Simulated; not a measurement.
Ca3+, configuration [Ne] 3s1.75 3p5 4f0.25 (fractional occupations, a model configuration). Method: non-relativistic Kohn-Sham, PBE, spin-polarised, spherical densities, point nucleus; open shells are filled with parallel spins first; computed with a radial shooting solver on a logarithmic mesh with Libxc functionals.

Unscreened Slater integrals over Kohn-Sham orbitals (eV). They are taken over the spin-up orbitals. Empty in this configuration: 3d.

integral,value
"F0(4f,4f)",5.1868
"F2(4f,4f)",2.8108
"F4(4f,4f)",1.8539
"F6(4f,4f)",1.3636
"F0(4f,3p)",6.5731
"F2(4f,3p)",0.95490
"G2(4f,3p)",0.27134
"G4(4f,3p)",0.17583
"F0(4f,3s)",6.5796
"G3(4f,3s)",0.16034
"F0(4f,2p)",6.5949
"F2(4f,2p)",0.087882
"G2(4f,2p)",0.0014643
"G4(4f,2p)",0.00093505
"F0(4f,3d)",6.5431
"F2(4f,3d)",1.2181
"F4(4f,3d)",0.50690
"G1(4f,3d)",0.70599
"G3(4f,3d)",0.40809
"G5(4f,3d)",0.28040
"F0(3p,3p)",20.589
"F2(3p,3p)",10.449
"F0(3p,3s)",21.193
"G1(3p,3s)",14.174
"F0(3p,2p)",27.849
"F2(3p,2p)",5.3816
"G0(3p,2p)",2.1446
"G2(3p,2p)",2.2055
"F0(3p,3d)",19.017
"F2(3p,3d)",9.2692
"G1(3p,3d)",11.557
"G3(3p,3d)",7.0585
"F0(3s,3s)",21.863
"F0(3s,2p)",28.970
"G1(3s,2p)",2.3651
"F0(3s,3d)",19.532
"G2(3s,3d)",8.8634
"F0(2p,2p)",75.889
"F2(2p,2p)",35.502
"F0(2p,3d)",24.188
"F2(2p,3d)",4.1863
"G1(2p,3d)",2.8550
"G3(2p,3d)",1.6128
"F0(3d,3d)",17.779
"F2(3d,3d)",8.5681
"F4(3d,3d)",5.4049

Derived for the open shells (J is the average intra-shell exchange parameter used in DFT+U). 3p: J = F2/5 = 2.090 eV. 4f: F4/F2 = 0.660, F6/F2 = 0.485, J = (286 F2 + 195 F4 + 250 F6)/6435 = 0.2341 eV.

Cost: the run behind this took 0.32 s of wall time on one thread of Intel Xeon Platinum 8259CL. The host was shared, so the time is rough.
